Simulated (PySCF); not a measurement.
# Distorted geometries of [Au(MeOH)2]+

[Au(MeOH)2]+ (singlet). PySCF 2.14.0, RKS PBE0, Au def2-SVP with ECP60, O def2-SVP, H def2-SVP, C def2-SVP; non-relativistic Hamiltonian with scalar-relativistic core potentials where named; density fitting; no spin-orbit coupling. Relaxed geometry:

```xyz
13

Au    0.0136    0.0000    0.0000
O     0.0533   -0.1091    2.0529
H    -0.6793   -0.5910    2.4614
C     0.5310    0.9453    2.9143
H     0.7135    0.5217    3.9106
H     1.4767    1.3030    2.4932
H    -0.1982    1.7659    2.9657
O     0.0533    0.1091   -2.0529
H    -0.6793    0.5910   -2.4614
C     0.5310   -0.9453   -2.9143
H     0.7135   -0.5217   -3.9106
H     1.4767   -1.3030   -2.4932
H    -0.1982   -1.7659   -2.9657
```

Order these distorted geometries by energy above the relaxed one, lowest first.
A.
```xyz
13

Au   -0.0431    0.0787    0.0352
O     0.0411    0.0904    2.0283
H    -0.4655   -0.5668    2.4195
C     0.5473    0.9747    3.0351
H     0.6591    0.4727    3.8612
H     1.3641    1.3203    2.4342
H    -0.2545    1.7594    2.8460
O     0.0289    0.1626   -2.0878
H    -0.5121    0.5346   -2.4793
C     0.5422   -0.9270   -2.8277
H     0.6633   -0.5946   -3.8419
H     1.5140   -1.4260   -2.3871
H    -0.2772   -1.8791   -3.0359
```
B.
```xyz
13

Au    0.0281    0.0875    0.1360
O     0.0041   -0.1732    2.0405
H    -0.8933   -0.5574    2.3530
C     0.5567    0.7773    2.9308
H     0.8816    0.5720    3.9677
H     1.5712    1.3519    2.6161
H    -0.0797    1.7219    3.0227
O     0.0306    0.1092   -2.0285
H    -0.5753    0.5657   -2.4950
C     0.5386   -0.9524   -2.8737
H     0.7022   -0.4967   -4.0120
H     1.3999   -1.4081   -2.4779
H    -0.3569   -1.5976   -3.1796
```
C.
```xyz
13

Au   -0.0439   -0.0479   -0.1387
O    -0.0235   -0.0173    2.2015
H    -0.5175   -0.8666    2.4621
C     0.6980    1.1563    3.0059
H     0.7886    0.6319    3.7249
H     1.6087    1.2960    2.6487
H    -0.4772    1.8929    3.0170
O     0.0646   -0.0245   -2.0962
H    -0.5789    0.6541   -2.2687
C     0.4072   -0.9933   -2.9018
H     0.4980   -0.6207   -4.1419
H     1.5294   -1.2637   -2.6046
H    -0.1460   -1.7972   -2.9082
```

B (1.77 eV), A (3.61 eV), C (5.54 eV).

Which forces (eV/Å) act in the one that lies 1.77 eV up?


```
Au  -0.05 -0.02 -3.74
O   -1.38 -1.27  3.15
H    2.12  0.95 -0.28
C    2.01  5.14  0.73
H   -0.79 -1.54 -0.23
H   -2.05 -2.08 -0.50
H    0.05 -1.33 -0.17
O    4.12 -2.90  3.24
H   -3.56  2.84 -2.35
C   -3.43  1.76 -4.76
H    0.42 -0.72  3.05
H    1.20 -0.76  0.71
H    1.32 -0.08  1.16
```
Forces carry noise of the integration grid, about 0.01 to 0.03 eV/Å.

Cost: 4 timed runs behind this (inputs of 13 atoms) took 4.7 s to 2.5 min of wall time each, on 2 threads of Arm Neoverse V2. The hosts were shared with other jobs, which can slow a run.
